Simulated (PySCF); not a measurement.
C5H7F. Atoms are numbered in the order given.

```xyz
13

F      1.9575    -0.7541     0.2770
C      0.6986    -0.3385     0.1187
C     -0.3848    -1.1132     0.0825
C     -1.6219    -0.2530    -0.0432
C     -1.0540     1.1331    -0.4431
C      0.4171     1.1349     0.0224
H     -0.3805    -2.2000     0.1851
H     -2.1617    -0.2090     0.9207
H     -2.3396    -0.6353    -0.7872
H     -1.6357     1.9694    -0.0282
H     -1.0810     1.2278    -1.5402
H      1.0993     1.6442    -0.6768
H      0.5519     1.6097     1.0110
```
Charge 0, spin multiplicity 1.

Coordinates come from a ωB97X-D3(BJ)/def2-SVP optimisation. The values are those of a single conformer.

Calculation: PBE/def2-TZVP (PySCF).

ESP charges are fitted to the potential on shells at 1.4 to 2.0 van der Waals radii. Atomic charges (e):

```tsv
atom	Löwdin	Mulliken	meta-Löwdin	ESP fit	IAO
F1	0.21	-0.16	-0.24	-0.20	-0.25
C2	-0.32	0.18	0.26	0.28	0.28
C3	-0.16	-0.22	-0.20	-0.36	-0.23
C4	-0.24	-0.13	-0.20	0.02	-0.26
C5	-0.24	-0.21	-0.20	-0.16	-0.26
C6	-0.22	-0.17	-0.23	-0.09	-0.29
H7	0.14	0.11	0.13	0.16	0.16
H8	0.14	0.09	0.11	0.05	0.14
H9	0.14	0.10	0.11	0.04	0.14
H10	0.13	0.10	0.11	0.06	0.14
H11	0.14	0.10	0.11	0.08	0.14
H12	0.14	0.11	0.12	0.06	0.15
H13	0.14	0.10	0.12	0.07	0.15
```

Computed Mayer and Wiberg (Löwdin basis) orders of the bonds:
```tsv
bond	Mayer	Wiberg
F1–C2	1.11	1.76
C2–C3	1.81	1.91
C3–C4	0.99	1.20
C4–C5	1.03	1.17
C2–C6	1.04	1.17
C5–C6	1.02	1.18
C3–H7	0.96	0.84
C4–H8	0.92	0.84
C4–H9	0.95	0.85
C5–H10	0.95	0.86
C5–H11	0.95	0.85
C6–H12	0.94	0.85
C6–H13	0.92	0.84
```
